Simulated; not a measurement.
Reactions of AsH5OSi, SMILES `[SiH3]O[AsH2]`.

Computed with an electronic-structure code on PBE0-D4/def2-TZVP structures; ΔE is electronic, products minus reactants. CCSD(T)/CBS adds triple-zeta CCSD(T) − MP2 to the extrapolated MP2 energy (def2 sets, frozen cores). This one scheme is used for every species, atoms too. No spin–orbit coupling; open shells (•) take unrestricted orbitals. Spin–orbit coupling would lower the free atoms: a little for O, Si. Elements past krypton have def2 core potentials. For As, Cd outer-core shells are correlated without core-valence functions, so the limit isn't a true one: a few kJ/mol of doubt a bond, and 10 to 20 or more in all where bonds break to atoms. Scalar relativity is left out up to krypton. Each species was taken in one conformer, which may not be the lowest.

**Question.** Order these by ΔE at CCSD(T)/CBS, lowest first. (Best estimate.)
A. `[SiH3]O[AsH2]` + H₂O → `O[AsH2]` + `O[SiH3]`
B. `[SiH3]O[AsH2]` + `F[B]([AlH2])[SiH3]` → `F[B]([SiH3])[AlH][AsH2]` + `O[SiH3]`
C. `[SiH3]O[AsH2]` + `[OH][Cd][O][SiH3]` → `[SiH3][O][Cd][O][SiH3]` + `O[AsH2]`
D. `[SiH3]O[AsH2]` + `F[SiH2]N[SiH3]` → `F[SiH2]N([SiH3])[SiH3]` + `O[AsH2]`
E. `[SiH3]O[AsH2]` → As• + 5 H• + O• + Si•
F. `[SiH3]O[AsH2]` → `O[AsH2]` + `[SiH2]`
G. `[SiH3]O[AsH2]` + `C=C[SiH3]` → `C=C[SiH2][AsH2]` + `O[SiH3]`

**Answer.** B (-23.9 kcal/mol), G (-15.1 kcal/mol), C (-2.9 kcal/mol), A (+2.6 kcal/mol), D (+9.2 kcal/mol), F (+78.4 kcal/mol), E (+563.9 kcal/mol).

Largest T1 diagnostic: 0.016, for `[OH][Cd][O][SiH3]`.

Wall-clock times of runs on species here (3 to 13 atoms): PBE0-D4/def2-TZVP relaxation (13 runs), 0.8 s to 2.8 min each on 2 to 4 threads, plus one NVIDIA H100 GPU for 2 of the runs; PBE0-D4/def2-TZVP vibrational analysis (12 runs), 0.8 s to 5.1 min each on 2 to 4 threads, plus one NVIDIA H100 GPU for 2 of the runs. They ran on various AMD EPYC and Arm Neoverse processors (where recorded). Some hosts and some GPUs were shared, and the program was a development build.
